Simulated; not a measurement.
C2H4AgNO (`CC#[N+][Ag-][OH]`), relaxed with RKS PBE0-D4/def2-TZVP from a GFN2-xTB geometry. The force threshold is 0.005 eV/Å; the program also tests the step.

Charge 0, multiplicity 1. Ag: def2 effective core potential.

Start:

```xyz
9

C     0.201    1.247   -1.972
C     0.054    0.486   -0.773
N    -0.076   -0.129    0.190
Ag   -0.139   -1.173    1.867
O    -0.006   -2.185    3.536
H     0.061    0.599   -2.838
H    -0.543    2.043   -1.994
H     1.198    1.685   -2.007
H    -0.751   -2.574    3.990
```

**Question.** How much energy does the relaxation release, and in how many steps? (An estimate is asked.)

**Answer.** Computed: 1.68 kcal/mol, in 10 steps, 1 of them rejected.

**Question.** Which bonds change most? (Best estimate.)

**Answer.** The program gave: N3–Ag4 from 1.976 to 2.037 Å; Ag4–O5 from 1.957 to 1.976 Å; C1–C2 from 1.428 to 1.444 Å; C2–N3 from 1.150 to 1.145 Å.

**Question.** Give the relaxed structure. (An estimate is asked.)

**Answer.** Computed: 
```xyz
9

C     0.174    1.249   -1.981
C     0.117    0.484   -0.757
N     0.072   -0.122    0.213
Ag   -0.024   -1.202    1.938
O    -0.006   -2.239    3.619
H     0.011    0.591   -2.836
H    -0.597    2.022   -1.971
H     1.153    1.722   -2.075
H    -0.899   -2.506    3.849
```

Wall-clock times of runs on this molecule (9 atoms): PBE0-D4/def2-TZVP relaxation, 18 s; PBE0-D4/def2-TZVP vibrational analysis, 59 s. They ran on 4 threads of Intel Xeon 6975P-C. The hosts were shared, and the program was a development build.
